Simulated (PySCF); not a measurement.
Constitutional and geometric isomers with formula C3H8Si. All species are isolated molecules in the gas phase. One relaxed conformer stands for each flexible species; it need not be the lowest. Strings in code marks are SMILES.

A: `C1C[SiH2]C1`
B: `[SiH3]C1CC1`
C: `C[SiH]1CC1`
D: `C/C=[SiH]/C`

Task: Order them by HOMO–LUMO gap (lowest first) at the level PBE-D3(BJ)/def2-TZVP // PBE0-D3(BJ)/def2-TZVP in PySCF.

Result: D (3.53 eV), C (5.58 eV), A (6.22 eV), B (7.12 eV)
